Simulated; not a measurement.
Reaction (redistribution): `COBS` + `CCB(O)S` → `CCBS` + `COB(O)S`

Gas-phase electronic energies from the program, PBE0-D4/def2-TZVP geometries. CCSD(T)/CBS adds triple-zeta CCSD(T) − MP2 to the extrapolated MP2 energy (def2 sets, frozen cores). This one scheme is used for every species. Each species was taken in one conformer, which may not be the lowest.

| species | CCSD(T)/CBS(def2) energy (Eh) |
| --- | --- |
| `COBS` | -538.86373 |
| `CCB(O)S` | -578.15903 |
| `CCBS` | -502.91784 |
| `COB(O)S` | -614.10447 |

Task: Work out ΔE.

Result: ΔE = (-502.91784) + (-614.10447) − (-538.86373) − (-578.15903) = 0.00045 Eh = +1.2 kJ/mol.

Largest T1 diagnostic among the species: 0.013.

Wall times of runs on species here: PBE0-D4/def2-TZVP vibrational analysis (3 runs), 2 to 4.3 min each. They ran on 2 to 4 threads of Arm Neoverse V1 (where recorded). Some shared hosts; development build.
